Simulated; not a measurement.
Reactions of `BC(C)Cl`.

Calculated with an electronic-structure code (gas phase, PBE0-D4/def2-TZVP geometries, no zero-point term in ΔE). CCSD(T)/CBS adds triple-zeta CCSD(T) − MP2 to the extrapolated MP2 energy (def2 sets, frozen cores). This one scheme is used for every species, atoms too. No spin–orbit coupling; open shells (•) take unrestricted orbitals. Spin–orbit coupling would lower the free atoms: a little for B, C, Cl. def2 core potentials past Kr. For I, Se, Sn outer-core shells are correlated without core-valence functions, so the limit isn't a true one: a few kJ/mol of doubt a bond, and 10 to 20 or more in all where bonds break to atoms. Scalar relativity is left out up to krypton. One conformer a species, not always the lowest. Close contacts that the SMILES don't draw, and that count in the energies: Cl···B 2.13 Å in `BC(C)Cl`; Se···B 2.25 Å in `B[SiH](F)[SeH]`; I···B 2.47 Å in `BC(Cl)I`.

(1) Order these by ΔE at CCSD(T)/CBS, lowest first. (Best estimate.)
A. `BC(C)Cl` + `C#CC` → `BC#CC` + `CCCl`
B. `BC(C)Cl` + HI → `BC(Cl)I` + CH₄
C. `BC(C)Cl` + `CO[SiH2]S[SiH3]` → `BO[SiH2]S[SiH3]` + `CC(C)Cl`
D. `BC(C)Cl` + H₂Se → `BC(C)[SeH]` + HCl
E. `BC(C)Cl` + `C[O][SnH2][SH]` → `C[O][SnH2][S]C` + `BCCl`
F. `BC(C)Cl` + `F[SiH2][SeH]` → `B[SiH](F)[SeH]` + `CCCl`
G. `BC(C)Cl` → B• + 2 C• + Cl• + 6 H•
H. `BC(C)Cl` + `C[Si](O)(O)O` → `BO[Si](C)(O)O` + `CCCl`

Largest T1 diagnostic: 0.014, for B•.

## Answers

(1) C (-45.4 kcal/mol), H (-29.3 kcal/mol), A (-10.8 kcal/mol), B (-2.5 kcal/mol), D (-0.3 kcal/mol), F (+5.1 kcal/mol), E (+8.5 kcal/mol), G (+862.9 kcal/mol).

Wall-clock times of runs on species here (2 to 13 atoms): PBE0-D4/def2-TZVP relaxation (20 runs), 0.65 s to 1.7 min each on 2 to 4 threads, plus one NVIDIA H100 GPU for 3 of the runs; PBE0-D4/def2-TZVP vibrational analysis (14 runs), 1.5 s to 4.3 min each on 2 to 4 threads. They ran on various AMD EPYC and Arm Neoverse processors (where recorded). Some hosts and some GPUs were shared, and the program was a development build.
